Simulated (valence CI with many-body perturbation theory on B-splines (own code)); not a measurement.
**E1 transitions of Ds⁷⁷⁺**

Level of theory: valence CI with perturbative core correlation (CI+MBPT): five valence electrons over a frozen Dirac-Fock core [Ar] 3d10, a basis of 11 s, 11 p, 10 d, 8 f, 5 g, 2 h functions for each j, with the one-electron correlation potential Σ1, the two-electron term Σ2, the three-electron term Σ3, Breit, model QED; selected CI, second order for the rest, scaled by the run's own slope (own B-spline code, finite nucleus).

The last digits are not significant, and no measured levels were compared; by estimate large intervals hold to a few tenths of a per cent, small ones and those within an open d or f shell to about a per cent. Among the levels kept, up to 2300 cm⁻¹ of a level comes from second order outside the variational space, and about a tenth of that is noise between levels of different J, which matters for small intervals.

Lines 201 to 250 of 564 in falling wavelength, among levels below 2203.7 eV, chosen from the strongest by gf and those to the six lowest levels. Wavelengths and rates use the calculated energies. Electric multipoles are in the length gauge, E1 and E2 with the static RPA response of the core. Weak lines are less certain than strong ones. Lines between different terms over intervals too small for the method are left out, as are lines whose strength nearly cancels. Where a level lies close to another of its J and parity, the split of strength between their lines is uncertain. The highest levels of a list are the least certain.

Levels are named by their leading jj configuration (3d3/2^4 stands for four electrons in 3d with j = 3/2), which in mixed levels can hold well under half, so a name can repeat and another be missing. Letters in brackets count levels of one name in rising energy.

```csv
λ vac (Å),Upper,Lower,A (s⁻¹),log gf,Branch %
27.97,(4s^2 4p1/2 4d3/2 4f5/2) J=3/2 [a],(4s^2 4p1/2 4d3/2^2) J=3/2,4.18e+11,-0.71,9.6
27.96,(4s 4p1/2^2 4d5/2^2) J=7/2,(4s 4p1/2^2 4p3/2 4d5/2) J=5/2 [b],1.69e+12,0.20,8.3
27.89,(4s^2 4p3/2^2 4d5/2) J=1/2,(4s^2 4p3/2^3) J=3/2,7.28e+11,-0.77,51.7
27.88,(4s^2 4p1/2 4d5/2^2) J=3/2,(4s^2 4p1/2 4p3/2 4d5/2) J=1/2,1.15e+12,-0.27,25.3
27.88,(4s 4p1/2^2 4d5/2^2) J=3/2,(4s 4p1/2^2 4p3/2 4d5/2) J=5/2 [b],5.02e+11,-0.63,12.1
27.81,(4s 4p1/2^2 4d3/2 4d5/2) J=7/2 [a],(4s 4p1/2^2 4p3/2 4d3/2) J=7/2,2.93e+11,-0.57,26.3
27.80,(4s^2 4p1/2 4d3/2 4f7/2) J=7/2 [b],(4s 4p1/2^2 4p3/2 4d5/2) J=5/2 [b],1.32e+12,0.09,4.1
27.79,(4s^2 4p1/2 4d3/2 4d5/2) J=7/2 [a],(4s^2 4p1/2 4p3/2 4d3/2) J=7/2,4.86e+11,-0.35,44.6
27.79,(4s^2 4p1/2 4d5/2 4f7/2) J=7/2 [a],(4s^2 4p1/2 4p3/2 4f7/2) J=7/2 [b],2.97e+11,-0.56,11.3
27.78,(4s^2 4p1/2 4d5/2^2) J=7/2,(4s^2 4p1/2 4p3/2 4d5/2) J=7/2 [b],1.69e+11,-0.81,3.4
27.77,(4s^2 4p1/2 4d5/2 4f7/2) J=3/2 [a],(4s^2 4p1/2 4p3/2 4f7/2) J=3/2,1.25e+12,-0.24,43.2
27.74,(4s^2 4p1/2 4d5/2 4f5/2) J=9/2 [b],(4s^2 4p1/2 4d3/2 4d5/2) J=7/2 [b],3.05e+12,0.55,71.3
27.69,(4s^2 4p1/2 4d5/2 4f7/2) J=9/2 [a],(4s^2 4p1/2 4p3/2 4f7/2) J=9/2 [b],1.07e+12,0.09,44.2
27.66,(4s^2 4p1/2 4d5/2^2) J=5/2,(4s^2 4p1/2 4p3/2 4d5/2) J=3/2 [b],1.26e+12,-0.06,30.3
27.64,(4s^2 4p1/2 4d5/2 4f7/2) J=13/2,(4s^2 4p1/2 4p3/2 4f7/2) J=11/2,1.78e+12,0.46,99.9
27.61,(4s 4p1/2^2 4d5/2^2) J=3/2,(4s 4p1/2^2 4p3/2 4d5/2) J=3/2 [b],8.38e+11,-0.42,20.2
27.61,(4s^2 4p1/2 4d5/2 4f5/2) J=7/2 [b],(4s^2 4p1/2 4d3/2 4d5/2) J=5/2 [b],2.05e+12,0.27,54.8
27.60,(4s^2 4p1/2 4d5/2^2) J=9/2,(4s^2 4p1/2 4p3/2 4d5/2) J=7/2 [b],3.27e+12,0.57,77.9
27.60,(4s^2 4p1/2 4d5/2 4f7/2) J=9/2 [a],(4s^2 4p1/2 4p3/2 4f7/2) J=7/2 [b],5.05e+11,-0.24,20.8
27.58,(4s^2 4p1/2 4d5/2 4f7/2) J=5/2 [a],(4s^2 4p1/2 4p3/2 4f7/2) J=5/2 [b],1.27e+12,-0.06,43.8
27.57,(4s^2 4p1/2 4d5/2 4f7/2) J=9/2 [a],(4s^2 4p1/2 4p3/2 4f7/2) J=11/2,1.05e+11,-0.92,4.3
27.57,(4s 4p1/2^2 4d3/2 4d5/2) J=5/2 [b],(4s 4p1/2^2 4p3/2 4d3/2) J=3/2 [b],5.26e+11,-0.44,18.3
27.57,(4s^2 4p1/2 4d3/2 4d5/2) J=9/2,(4s^2 4p1/2 4p3/2 4d3/2) J=7/2,3.81e+11,-0.36,82.4
27.56,(4s^2 4p1/2 4d5/2^2) J=7/2,(4s^2 4p1/2 4p3/2 4d5/2) J=5/2 [b],3.55e+12,0.51,71.7
27.54,(4s^2 4p1/2 4d5/2 4f7/2) J=7/2 [a],(4s^2 4p1/2 4p3/2 4f7/2) J=5/2 [a],8.78e+11,-0.10,33.3
27.52,(4s^2 4p1/2 4d5/2 4f5/2) J=5/2 [b],(4s^2 4p1/2 4d3/2 4d5/2) J=3/2 [b],1.12e+12,-0.12,30.6
27.51,(4s^2 4p1/2 4d5/2 4f7/2) J=11/2 [a],(4s^2 4p1/2 4p3/2 4f7/2) J=9/2 [a],1.89e+12,0.41,89.9
27.50,(4s^2 4p1/2 4p3/2 4d5/2) J=5/2 [a],(4s^2 4p1/2 4p3/2^2) J=5/2,9.57e+11,-0.19,69.6
27.49,(4s^2 4p1/2 4p3/2 4f5/2) J=5/2 [b],(4s^2 4p1/2 4p3/2 4d3/2) J=5/2 [b],4.68e+11,-0.50,2.3
27.49,(4s 4p1/2^2 4d5/2^2) J=5/2,(4s 4p1/2^2 4p3/2 4d5/2) J=7/2 [b],1.74e+11,-0.93,4.4
27.48,(4s^2 4p1/2 4d3/2 4f5/2) J=3/2 [a],(4s^2 4p1/2 4d3/2^2) J=1/2,2.27e+11,-0.99,5.2
27.48,(4s^2 4p1/2 4d5/2 4f7/2) J=7/2 [a],(4s^2 4p1/2 4p3/2 4f7/2) J=7/2 [a],8.85e+11,-0.10,33.6
27.47,(4s 4p1/2^2 4d3/2 4d5/2) J=9/2,(4s 4p1/2^2 4p3/2 4d3/2) J=7/2,2.45e+11,-0.56,54.6
27.47,(4s^2 4p1/2 4d5/2 4f5/2) J=11/2,(4s^2 4p1/2 4p3/2 4f5/2) J=9/2,3.05e+12,0.62,90.1
27.46,(4s 4p1/2^2 4d3/2 4d5/2) J=3/2 [b],(4s 4p1/2^2 4p3/2 4d3/2) J=3/2 [b],4.33e+11,-0.71,21.7
27.42,(4s 4p1/2^2 4d3/2 4d5/2) J=1/2,(4s 4p1/2^2 4p3/2 4d3/2) J=1/2 [b],1.39e+12,-0.50,60.3
27.40,(4s 4p1/2^2 4d5/2^2) J=3/2,(4s 4p1/2^2 4p3/2 4d5/2) J=1/2,1.06e+12,-0.32,25.5
27.38,(4s^2 4p1/2 4d5/2^2) J=5/2,(4s^2 4p1/2 4p3/2 4d5/2) J=7/2 [b],5.03e+11,-0.47,12.1
27.37,(4s 4p1/2^2 4p3/2 4f5/2) J=3/2 [a],(4s 4p1/2^2 4p3/2 4d3/2) J=1/2 [b],2.69e+11,-0.92,11.2
27.37,(4s 4p1/2^2 4d5/2^2) J=9/2,(4s 4p1/2^2 4p3/2 4d5/2) J=7/2 [a],2.05e+12,0.36,50.0
27.33,(4s^2 4p1/2 4d5/2 4f7/2) J=7/2 [a],(4s^2 4p1/2 4p3/2 4f7/2) J=9/2 [a],1.33e+11,-0.92,5.0
27.29,(4s^2 4p1/2 4d5/2 4f7/2) J=9/2 [a],(4s^2 4p1/2 4p3/2 4f7/2) J=7/2 [a],3.46e+11,-0.41,14.3
27.27,(4s^2 4p1/2 4d5/2^2) J=3/2,(4s^2 4p1/2 4p3/2 4d5/2) J=5/2 [b],3.33e+11,-0.83,7.3
27.23,(4s^2 4p1/2 4d5/2 4f7/2) J=5/2 [b],(4s^2 4p1/2 4p3/2 4f7/2) J=3/2,2.77e+11,-0.73,8.4
27.21,(4s 4p1/2^2 4d3/2 4d5/2) J=7/2 [a],(4s 4p1/2^2 4p3/2 4d3/2) J=5/2 [a],5.69e+11,-0.30,51.1
27.21,(4s^2 4p1/2 4d5/2 4f5/2) J=5/2 [a],(4s^2 4p1/2 4p3/2 4f5/2) J=5/2 [b],1.56e+11,-0.98,4.0
27.21,(4s^2 4p1/2 4d3/2 4d5/2) J=7/2 [a],(4s^2 4p1/2 4p3/2 4d3/2) J=5/2 [a],5.16e+11,-0.34,47.3
27.17,(4s^2 4p1/2 4p3/2 4d5/2) J=3/2 [a],(4s^2 4p1/2 4p3/2^2) J=3/2,1.25e+12,-0.26,86.3
27.17,(4s^2 4p1/2 4d5/2^2) J=5/2,(4s^2 4p1/2 4p3/2 4d5/2) J=5/2 [b],1.58e+11,-0.98,3.8
27.14,(4s^2 4p1/2 4d5/2 4f7/2) J=9/2 [a],(4s^2 4p1/2 4p3/2 4f7/2) J=9/2 [a],1.12e+11,-0.91,4.6
```

Time and hardware: the run behind this took 5.4 min on one thread of Arm Neoverse V1. The host was shared with other jobs, which can slow a run.
